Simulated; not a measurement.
Reactions of FH₃OSeSi (`O[SiH](F)[SeH]`).

Isolated molecules relaxed with PBE0-D4/def2-TZVP; ΔE leaves out vibrations. CCSD(T)/CBS adds triple-zeta CCSD(T) − MP2 to the extrapolated MP2 energy (def2 sets, frozen cores). This one scheme is used for every species. Functionals use def2-TZVPP. For Se outer-core shells are correlated without core-valence functions, which leaves a few kJ/mol of doubt a bond. Scalar relativity is left out up to krypton. Each species was taken in one conformer, which may not be the lowest. Close contacts that the SMILES don't draw, and that count in the energies: Se···B 2.25 Å in `B[SiH](F)[SeH]`.

| reaction | CCSD(T)/CBS(def2) (kcal/mol) |
| --- | --- |
| `O[SiH](F)[SeH]` + `CSCF` → `CSC[SeH]` + `O[SiH](F)F` | -32.8 |
| `O[SiH](F)[SeH]` + NH₃ → `N[SiH](F)[SeH]` + H₂O | 10.7 |
| `O[SiH](F)[SeH]` + `CN([SiH2]Cl)[SiH2]Cl` → `CN([SiH2]Cl)[SiH](O)F` + `Cl[SiH2][SeH]` | ? |
| `O[SiH](F)[SeH]` + `CC=C=N` → `CC([SeH])=C=N` + `O[SiH2]F` | ? |
| `O[SiH](F)[SeH]` + `C#CO[SiH2]F` → `O[SiH](F)O[SiH2]F` + `C#C[SeH]` | ? |
| `O[SiH](F)[SeH]` + `CC(=N)C(N)F` → `N[C@@H](F)[Si@@H](O)F` + `CC(=N)[SeH]` | 22.8 |
| `O[SiH](F)[SeH]` + `CC1CO1` → `C[SiH](O)F` + `[SeH]C1CO1` | 19.3 |
| `O[SiH](F)[SeH]` + H–F → `F[SiH](F)[SeH]` + H₂O | -7.9 |
| `O[SiH](F)[SeH]` + BH₃ → `B[SiH](F)[SeH]` + H₂O | 27.3 |
| `O[SiH](F)[SeH]` + silanol → `F[SiH]([SeH])O[SiH3]` + H₂O | -4.7 |

**Question.** Fill in the missing values. (Estimate.)

**Answer.** The calculation gave: `O[SiH](F)[SeH]` + `CN([SiH2]Cl)[SiH2]Cl` → `CN([SiH2]Cl)[SiH](O)F` + `Cl[SiH2][SeH]`: +0.3 kcal/mol; `O[SiH](F)[SeH]` + `CC=C=N` → `CC([SeH])=C=N` + `O[SiH2]F`: +25.6 kcal/mol; `O[SiH](F)[SeH]` + `C#CO[SiH2]F` → `O[SiH](F)O[SiH2]F` + `C#C[SeH]`: -32.2 kcal/mol.

Largest T1 diagnostic: 0.013, for `CC=C=N`.

Wall times of runs on species here (2 to 14 atoms): PBE0-D4/def2-TZVPP single point (28 runs), 0.15 to 11 s each on 2 to 4 threads, plus one NVIDIA H100 GPU for 2 of the runs; PBE0-D4/def2-TZVP vibrational analysis (21 runs), 0.8 s to 4.3 min each on 2 to 4 threads. They ran on various AMD EPYC, Arm Neoverse and Intel Xeon processors (where recorded). Some hosts and some GPUs were shared, and the program was a development build.
